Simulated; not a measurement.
Values are calculated unless marked as measured or tabulated.
The hassium ion Hs4+, configuration [Rn] 5f14 6d4.

Code: a radial shooting solver on a logarithmic mesh with Libxc functionals. Model: Dirac Kohn-Sham, PBE, spin-unpolarised, spherical densities, point nucleus; open shells fill j = l - 1/2 first.

Energy parts (hartree):
| part | energy |
|---|---|
| total | -42961.5948 |
| kinetic | 60010.0665 |
| electron-nucleus | -117649.1760 |
| Hartree | 15330.9166 |
| exchange-correlation | -653.4019 |

Orbitals (lengths in bohr, moments of r in powers of bohr; r(max) is where P^2 peaks; r(90%) holds 90 % of the orbital's charge):
| orbital | occ. | eigenvalue (hartree) | r(90%) | r(max) | <r^4> |
|---|---|---|---|---|---|
| 1s1/2 | 2 | -6414.184 | 0.0198 | 0.005743 | 7.715e-08 |
| 2s1/2 | 2 | -1281.576 | 0.0692 | 0.03694 | 9.520e-06 |
| 2p1/2 | 2 | -1240.075 | 0.0589 | 0.02477 | 5.138e-06 |
| 2p3/2 | 4 | -914.2166 | 0.0759 | 0.03612 | 0.00001386 |
| 3s1/2 | 2 | -340.5234 | 0.169 | 0.1060 | 0.0003421 |
| 3p1/2 | 2 | -322.0802 | 0.161 | 0.09702 | 0.0002817 |
| 3p3/2 | 4 | -243.9102 | 0.193 | 0.1191 | 0.0005764 |
| 3d3/2 | 4 | -217.4616 | 0.171 | 0.09032 | 0.0003497 |
| 3d5/2 | 6 | -203.5670 | 0.179 | 0.09581 | 0.0004210 |
| 4s1/2 | 2 | -96.10486 | 0.350 | 0.2348 | 0.006498 |
| 4p1/2 | 2 | -87.51003 | 0.349 | 0.2298 | 0.006379 |
| 4p3/2 | 4 | -65.57270 | 0.407 | 0.2706 | 0.01186 |
| 4d3/2 | 4 | -52.85760 | 0.405 | 0.2567 | 0.01141 |
| 4d5/2 | 6 | -49.19880 | 0.420 | 0.2674 | 0.01330 |
| 4f5/2 | 6 | -32.47360 | 0.405 | 0.2199 | 0.01129 |
| 4f7/2 | 8 | -31.41442 | 0.412 | 0.2244 | 0.01213 |
| 5s1/2 | 2 | -24.96866 | 0.685 | 0.4707 | 0.09786 |
| 5p1/2 | 2 | -21.28335 | 0.706 | 0.4776 | 0.1097 |
| 5p3/2 | 4 | -15.20581 | 0.826 | 0.5558 | 0.2050 |
| 5d3/2 | 4 | -10.02574 | 0.899 | 0.5786 | 0.2853 |
| 5d5/2 | 6 | -9.15319 | 0.938 | 0.6014 | 0.3375 |
| 5f5/2 | 6 | -3.18135 | 1.21 | 0.6644 | 0.9450 |
| 5f7/2 | 8 | -3.01604 | 1.24 | 0.6780 | 1.053 |
| 6s1/2 | 2 | -5.38184 | 1.44 | 0.9527 | 1.918 |
| 6p1/2 | 2 | -4.15308 | 1.58 | 1.012 | 2.713 |
| 6p3/2 | 4 | -3.00850 | 1.91 | 1.213 | 5.841 |
| 6d3/2 | 4 | -1.65806 | 2.53 | 1.482 | 17.34 |
| 6d5/2 | 0 | -1.56207 | 2.65 | 1.559 | 21.06 |
| 7s1/2 | 0 | -1.55319 | 3.25 | 2.132 | 48.85 |
| 7p1/2 | 0 | -1.24492 | 3.69 | 2.403 | 80.52 |
| 7p3/2 | 0 | -1.04684 | 4.27 | 2.855 | 145.4 |

The highest occupied level is 6d3/2 at -45.118 eV. The density falls to 0.001 e/bohr^3 at r = 3.38 bohr. For comparison, the ionisation energy in NIST's Atomic Spectra Database is 51.2 eV (semi-empirical). In exact Kohn-Sham theory the highest level is minus the ionisation energy, but local and semilocal functionals leave it too shallow, through self-interaction and a potential that decays too fast; potentials with the right tail come closer. Summed over all electrons, <r^2> = 47.37 bohr^2, which gives a Langevin (diamagnetic) susceptibility term of -37.5 x 10^-6 cm^3/mol.

Beside tabulated values, note that spin-unpolarised runs miss the spin-polarisation part of the exchange energy of open shells.

Timing: the run behind this took 0.22 s on one thread (processor not recorded).
